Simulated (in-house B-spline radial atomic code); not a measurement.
Bk³⁺ is squeezed into an impenetrable sphere of radius R (the orbitals vanish at R). Method: Dirac-Kohn-Sham LDA VWN5, spherical fractional occupations, Fermi nucleus of rms radius 5.81532 fm. Calculated with a B-spline radial code for spherical atoms.

Energies in eV above the free ion in [Rn] 5f8:

```
R (bohr)  highest level (eV)   [Rn] 5f8  [Xe] 4f14 5d9 5f8 6s2 6p6 6f1  [Xe] 4f14 5d10 5f8 6s2 6p5 6f1
    9.53               -31.1          0                          145.7                           44.73
    6.69               -31.1  0.0006559                          146.7                           45.74
    4.76                 -31     0.1392                          151.5                           50.85
    4.55               -30.9     0.2494                          152.8                           52.21
     3.5               -28.8      4.478                          168.4                           68.39
     3.1               -26.1      13.34                          186.1                           86.53
     2.4               -11.7      92.32                          297.9                           196.9
    2.01                10.2      284.6                          533.7                             423
    1.95                17.3      340.6                          599.8                           485.8
    1.25                 386       3538                           4108                            3800
```

Does [Xe] 4f14 5d9 5f8 6s2 6p6 6f1 fall below [Rn] 5f8 under compression?

No, it stays above over the whole range.

Does [Xe] 4f14 5d10 5f8 6s2 6p5 6f1 fall below [Rn] 5f8 under compression?

No, it stays above over the whole range.

The highest level is first positive in the row R = 2.01 bohr, pushed up by confinement above the zero of the free ion's potential. Each configuration is held fixed and needn't be the lowest in the sphere.

Cost: 31 timed runs behind this needed 0.67 to 1.5 s of wall time each (median 0.81 s), on one thread (processor not recorded).
